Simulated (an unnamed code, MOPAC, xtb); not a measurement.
Noncovalent pair: HF (SMILES F) (first 2 atoms) with CH6Si (SMILES C[SiH3]); geometry from B3LYP-D3(BJ)/def2-TZVP, rigid monomers moved along the line of their centres of mass till H2···H8 is 1.54 Å.
(charge 0, multiplicity 1):
```xyz
10

F      0.46225     0.63421    -0.36073
H      0.76977     0.16003     0.38074
C     -1.16859     0.56004     2.49571
Si     0.32916    -0.49783     2.85905
H     -0.87200     1.56923     2.20641
H     -1.80897     0.63063     3.37675
H     -1.75552     0.13718     1.67910
H      1.20302    -0.59083     1.64887
H     -0.04542    -1.88550     3.21330
H      1.16515     0.07706     3.93703
```

Counterpoise-corrected where a basis set is named; no monomer relaxation.

The state reached by AM1, PM7 isn't checked; PM7 holds dispersion and hydrogen-bond terms.

Programs: unnamed code; MOPAC for AM1, PM7 (differences of heats of formation); xtb for the GFN methods. Values without a source in brackets are computed.

**Question.** One of these levels gives -1.54 kcal/mol for the interaction energy. Which?
A) AM1
B) PM7
C) GFN2-xTB
D) HF/aug-cc-pV(T+d)Z

**Answer.** C, GFN2-xTB. The others give 5.56 (AM1), 3.38 (PM7), 0.83 (HF/aug-cc-pV(T+d)Z)
